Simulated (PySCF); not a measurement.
## BH2(OiPr) ([H]B([H])OC(C)C, C₃H₉BO)

Cartesian coordinates in Å; atom numbers follow the order of the lines, from 1:
```xyz
14

B     0.666    1.673    1.349
H     1.338    1.822    2.298
H     0.073    2.571    0.855
O     0.618    0.445    0.872
C    -0.132    0.035   -0.255
C    -1.267   -0.874    0.215
C     0.800   -0.694   -1.220
H    -0.558    0.920   -0.754
H    -0.858   -1.731    0.744
H    -1.845   -1.222   -0.636
H    -1.925   -0.331    0.891
H     1.616   -0.039   -1.517
H     1.220   -1.572   -0.735
H     0.255   -1.003   -2.107
```

Theory: GIAO mPW1PW91/def2-SVP magnetisability, rotational g tensor and spin-rotation constants, non-relativistic, gas phase (PySCF 2.14.0). Geometry: GFN2-xTB.

(1) What are the magnetisability and the molar susceptibility?

(2) Split it along the inertial axes a, b, c into diamagnetic and paramagnetic parts about the centre of mass, with the quadrupole moment.

(3) And the rotational g tensor?

Results:

(1) Isotropic -825 × 10⁻³⁰ J/T², or -49.7 × 10⁻⁶ cm³/mol; principal values -928, -824, -724 × 10⁻³⁰ J/T², anisotropy 177 × 10⁻³⁰ J/T² (root of half the summed squared differences of the principal values). The susceptibility is in cgs units.

(2) 
| axis | χ (10⁻⁶ cm³/mol) | diamagnetic (10⁻⁶ cm³/mol) | paramagnetic (10⁻⁶ cm³/mol) | summed x² of all electrons (Å²) | quadrupole Θ (D Å) |
| --- | --- | --- | --- | --- | --- |
| a | -46.6 | -244.3 | 197.7 | 77.6 | -2.31 |
| b | -55.9 | -397.4 | 341.6 | 41.5 | +2.66 |
| c | -46.6 | -505.1 | 458.4 | 16.1 | -0.35 |

Anisotropies 2χaa − χbb − χcc = +9.2 and 2χbb − χaa − χcc = -18.4 × 10⁻⁶ cm³/mol. Θ is traceless in Buckingham's convention.

(3) 
```
axis  rotational constant (GHz)        g  nuclear part  electronic part
   a                     7.7449  -0.0402        0.6790          -0.7192
   b                     3.9085  -0.0087        0.6185          -0.6272
   c                     2.9332  -0.0168        0.6149          -0.6317
```
Asymmetric top; isotopes 11B, 12C, 1H, 16O; no vibrational averaging.

The PySCF run behind this (14 atoms in its input) took 10 s of wall time on one thread of Arm Neoverse V1, with a peak memory of 0.49 GiB. The host was shared with other jobs.
